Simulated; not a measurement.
Values are calculated unless marked as measured or tabulated.
All-electron atom: Al+ in [Ne] 3s2.

Code: a radial shooting solver on a logarithmic mesh with Libxc functionals. Model: non-relativistic Kohn-Sham, PBE, spin-unpolarised, spherical densities, point nucleus.

Energy parts (hartree):
part                      energy
total                 -242.01288
kinetic                241.63490
electron-nucleus      -574.47774
Hartree                109.03306
exchange-correlation   -18.20310

Orbitals (lengths in bohr, moments of r in powers of bohr; <r^-3> diverges for s and p1/2; r(90%) holds 90 % of the orbital's charge):
orbital  occ.  eigenvalue (hartree)   <1/r>  <r^-3>  r(90%)      <r^4>
1s          2             -55.71831   12.58       -   0.215  0.0009906
2s          2              -4.26498   2.330       -   0.993     0.4193
2p          6              -2.86770   2.208   35.52    1.02     0.4909
3s          2              -0.54333  0.5641       -    3.59      70.29
3p          0              -0.33313  0.4559   1.938    4.47      166.8

The highest occupied level is 3s at -14.785 eV. Virial ratio -V/T = 2.00156. Summed over all electrons, <r^2> = 16.84 bohr^2, which gives a Langevin (diamagnetic) susceptibility term of -13.3 x 10^-6 cm^3/mol. The density falls to 0.001 e/bohr^3 at r = 3.89 bohr. The electron density at the nucleus is 1407 e/bohr^3. For comparison, the ionisation energy in NIST's Atomic Spectra Database is 18.829 eV (measured). In exact Kohn-Sham theory the highest level is minus the ionisation energy, but local and semilocal functionals leave it too shallow, through self-interaction and a potential that decays too fast; potentials with the right tail come closer.

Cost: the run behind this took 0.06 s on one thread (processor not recorded).
